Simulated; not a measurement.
Reactions of `CC(Cl)=C(F)[SiH3]`.

Calculated with an electronic-structure code (gas phase, PBE0-D4/def2-TZVP geometries, no zero-point term in ΔE). CBS: MP2 limit from def2 TZ/QZ plus the TZ coupled-cluster correction, frozen cores. This one scheme is used for every species. Double bonds are as drawn, so ΔE can hold a change between cis and trans. Functionals use def2-TZVPP. B3LYP here is the variant with VWN-RPA as its local correlation; programs differ in this. Elements past krypton have def2 core potentials. For Hf outer-core shells are correlated without core-valence functions, which leaves a few kJ/mol of doubt a bond. Each species was taken in one conformer, which may not be the lowest.

```tsv
reaction	r2SCAN-D4 (kcal/mol)	MP2/CBS(def2) (kcal/mol)	B3LYP-D4 (kcal/mol)	ωB97M-V (kcal/mol)	CCSD(T)/CBS(def2) (kcal/mol)
`C/C(Cl)=C(\F)[SiH3]` + H₂ → `C/C(Cl)=C/F` + SiH₄	-5.0	-3.9	-5.9	-5.7	-5.4
`C/C(Cl)=C(\F)[SiH3]` + `C[O][Hf]([NH2])([OH])[OH]` → `C[O][Hf]([NH2])([OH])[O][SiH3]` + `C/C(Cl)=C/F`	-28.2	-29.0	-28.9	-28.2	-28.9
`C/C(Cl)=C(\F)[SiH3]` + `CB(N)O` → `CB(N)O[SiH3]` + `C/C(Cl)=C/F`	-21.6	-22.3	-22.5	-21.7	-22.1
`C/C(Cl)=C(\F)[SiH3]` + `CB(O)S` → `CB(S)O[SiH3]` + `C/C(Cl)=C/F`	-20.0	-21.2	-21.5	-20.2	-20.9
```

Largest T1 diagnostic: 0.015, for `C[O][Hf]([NH2])([OH])[OH]`.

Wall times of runs on species here: PBE0-D4/def2-TZVP vibrational analysis (8 runs), 0.15 s to 3.1 min each. They ran on 2 to 4 threads of AMD EPYC 7R13 or Arm Neoverse V1 (where recorded), plus one NVIDIA H100 GPU for 2 of the runs. Some shared hosts and GPUs; development build.
